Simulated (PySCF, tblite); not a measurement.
Isomers of C4H8O2SSi. Level: GFN2-xTB in tblite, geometry and Hessian alike; calculated harmonic values, unscaled, isolated species. Errors from tens to a few hundred cm⁻¹ against measured bands are possible. Modes of hydrogen on silicon can be 10 to 20 % off. One conformer each.

Electronic energies: PBE0/pcSseg-1 single points on the GFN2-xTB geometries (PySCF, gas phase).

| SMILES | electronic energy, lowest = 0 (kcal/mol) |
| --- | --- |
| O=C1C[S@@](=O)[C@H]1C[SiH3] | 85.9 |
| CC(=O)[C@@H]1CO[SiH2]S1 | 6.1 |
| C=CO[Si@H](O)SC=C | 4.6 |
| O=C(O)[Si@@H]1CCCS1 | 0.0 |

Question: How do GFN2-xTB zero-point energies change the relative energies?

Answer: 
```tsv
SMILES	ZPE (kcal/mol)	of it from modes above 1550 cm⁻¹	electronic (kcal/mol)	with ZPE, lowest = 0 (kcal/mol)	lowest mode (cm⁻¹)	rings
O=C(O)[Si@@H]1CCCS1	73.0	36.3	0.0	0.0	37	1
C=CO[Si@H](O)SC=C	69.8	40.1	4.6	1.4	36	0
CC(=O)[C@@H]1CO[SiH2]S1	71.4	35.0	6.1	4.5	51	1
O=C1C[S@@](=O)[C@H]1C[SiH3]	68.3	33.8	85.9	81.2	63	1
```

The zero-point energies span 4.7 kcal/mol, from `O=C1C[S@@](=O)[C@H]1C[SiH3]` to `O=C(O)[Si@@H]1CCCS1`. The order is unchanged.

Question: And how do the electronic energies of GFN2-xTB itself compare?

Answer: `O=C(O)[Si@@H]1CCCS1` 33.4; `C=CO[Si@H](O)SC=C` 9.7; `CC(=O)[C@@H]1CO[SiH2]S1` 0.0; `O=C1C[S@@](=O)[C@H]1C[SiH3]` 70.1 kcal/mol, lowest = 0. Against the energies above, taken from the same isomer `O=C(O)[Si@@H]1CCCS1`, the largest difference is 49.2 kcal/mol.

Question: What do entropy and thermal enthalpy add at 298.15 K and 1 bar (rigid rotor, harmonic oscillator, one conformer each)?

Answer: 
| SMILES | point group | symmetry number | S (cal/(mol K)) | H − H(0) (kcal/mol) | ZPE + H − H(0) − TS (kcal/mol) |
| --- | --- | --- | --- | --- | --- |
| O=C(O)[Si@@H]1CCCS1 | C1 | 1 | 97.9 | 6.55 | 50.4 |
| C=CO[Si@H](O)SC=C | C1 | 1 | 108.4 | 7.85 | 45.3 |
| CC(=O)[C@@H]1CO[SiH2]S1 | C1 | 1 | 96.5 | 6.61 | 49.3 |
| O=C1C[S@@](=O)[C@H]1C[SiH3] | C1 | 1 | 95.7 | 6.57 | 46.3 |

Wall time of the runs with 16 atoms in the input: PBE0/pcSseg-1 NMR shielding in PySCF (4 runs), 36 to 60 s each. They ran on one thread of Arm Neoverse N1 or Arm Neoverse V1. Each time covers all that its run computed. The hosts were shared with other jobs.
